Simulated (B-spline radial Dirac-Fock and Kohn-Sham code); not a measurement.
## Total and shell-resolved photoionisation of Sg⁶⁺

System: seaborgium as Sg⁶⁺ in the configuration [Rn] 5f14 (predicted ground configuration).

The computed values come from a radial finite-basis atomic code: independent-particle photoionisation in a Dirac-Hartree-Slater potential with a Latter tail, all multipoles, thresholds from Dirac-Fock ΔSCF.

Computed thresholds (eV): K 164816.1, L1 32898.7, L2 31866.4, L3 23997.2, M1 8807.8, M2 8331.4, M3 6439.4, M4 5715.3, M5 5373.6, N1 2524.6, N2 2299.0, N3 1768.2, N4 1418.6, N5 1328.0, N6 867.0, N7 841.7, O1 681.0, O2 583.0, O3 441.0, O4 296.9, O5 275.9, O6 109.0, O7 105.3, P1 171.9, P2 136.7, P3 108.3.

```csv
photon energy (eV),total (b),K (%),L (%),M (%),N (%),O (%),P (%)
108,1.592e+07,–,–,–,–,100.0,–
308,716700,–,–,–,–,79.6,20.4
749,938700,–,–,–,–,96.0,4.0
858,1.926e+06,–,–,–,57.7,40.7,1.6
952,4.267e+06,–,–,–,83.1,16.3,0.6
1486.9,2.226e+06,–,–,–,83.3,16.0,0.6
5414.7,306400,–,–,54.6,36.6,8.3,0.6
6000,328500,–,–,66.8,26.6,6.1,0.5
8047.8,181400,–,–,70.6,23.4,5.5,0.5
17479.3,28550,–,–,73.0,21.0,5.4,0.7
18000,26500,–,–,73.0,21.0,5.4,0.7
80000,2161,–,74.2,18.7,5.3,1.5,0.3
169000,1092,71.9,20.9,5.2,1.5,0.4,0.1
```
